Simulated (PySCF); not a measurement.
B(H)3(OMe2) (C2H9BO), SMILES B.COC (of its parts, which are bonded in the computed structure), neutral, multiplicity 1.

Geometry: r2SCAN-D4/def2-SVP. The structure was generated by enumeration; whether it is a known compound was not checked.

Method: PySCF with PBE/def2-TZVP.

Isolated molecule, no solvent.

Computed frontier levels, gap, dipole moment and polarisability:
```json
{
  "highest_occupied_level": "-6.44 eV",
  "lowest_empty_level": "-0.25 eV",
  "orbital_gap": "6.20 eV",
  "dipole_moment": "4.66 D",
  "quadrupole, principal values (traceless, Buckingham form, about the centre of nuclear charge)": "-5.65, -0.64, 6.28 D·Å",
  "mean_static_polarisability": "50.7 bohr³ (7.51 Å³)",
  "polarisability_principal_values": "45.6, 52.8, 53.5 bohr³"
}
```
